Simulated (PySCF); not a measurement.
Isomers of C6H9N. Method: PySCF 2.14.0, density-fitted response routines, TDDFT PBE0/def2-SVPD, vertical, gas phase, core orbitals frozen in the response. Geometries: GFN2-xTB; one conformer of each isolated species. Triplets are in the Tamm–Dancoff approximation. 'Strongest' means the level of largest summed f among the lowest 6 singlets; it needn't be the same kind of state in each.

**Question.** Rank by computed lowest triplet energy, lowest first.
A. `C/N=C/C1=CCC1`
B. `N[C@@H]1C=C[C@H]2C[C@@H]12`
C. `C=CN1CC=CC1`
D. `[H]/N=C/C=C\C=C/C`
E. `C(=C)C[C@@H](C#N)C`

**Answer.** D (2.60 eV), A (3.18 eV), C (3.92 eV), B (4.18 eV), E (4.45 eV).

```
                    SMILES  T1 (eV)  LUMO (eV)  f (S1)  α (au)  first f ≥ 0.01 (nm)  strongest (eV)    S1 mainly
         [H]/N=C/C=C\C=C/C     2.60      -1.65   0.001    95.6                  261            4.75  H-1→L (96%)
             C/N=C/C1=CCC1     3.18      -1.08   0.000    84.6                  224            5.54  H-1→L (98%)
               C=CN1CC=CC1     3.92       0.21   0.016    79.3                  269            6.01    H→L (99%)
N[C@@H]1C=C[C@H]2C[C@@H]12     4.18       0.22   0.016    73.0                  212            6.33    H→L (51%)
           C=CC[C@H](C)C#N     4.45      -0.20   0.033    75.3                  169            7.43  H→L+1 (85%)
```

H and L stand for HOMO and LUMO.

- `[H]/N=C/C=C\C=C/C`: Löwdin shares by element: HOMO carbon 72% or more (atoms not listed hold the other 28%); LUMO carbon 49% or more, nitrogen 18% (atoms not listed hold the other 32%).
- `C/N=C/C1=CCC1`: Löwdin shares by element: HOMO carbon 57% or more, nitrogen 17% (atoms not listed hold the other 27%); LUMO carbon 56% or more, nitrogen 25% (atoms not listed hold the other 19%).
- `C=CN1CC=CC1`: Löwdin shares by element: HOMO carbon 46% or more, nitrogen 32% (atoms not listed hold the other 21%); LUMO carbon 71% or more, hydrogen 6% or more (atoms not listed hold the other 24%).
- `N[C@@H]1C=C[C@H]2C[C@@H]12`: Löwdin shares by element: HOMO carbon 40% or more, nitrogen 27% (atoms not listed hold the other 33%); LUMO carbon 66% or more (atoms not listed hold the other 34%).
- `C=CC[C@H](C)C#N`: Löwdin shares by element: HOMO carbon 79% or more (atoms not listed hold the other 21%); LUMO carbon 66% or more, hydrogen 12% or more (atoms not listed hold the other 22%).

Run times: 5 timed runs behind this (TDDFT PBE0/def2-SVPD; inputs of 16 atoms) took 29 to 93 s of wall time each (median 39 s), on one thread of Arm Neoverse V1 or Intel Xeon at 2.7 GHz (where recorded). Some hosts were shared, so the times are rough.
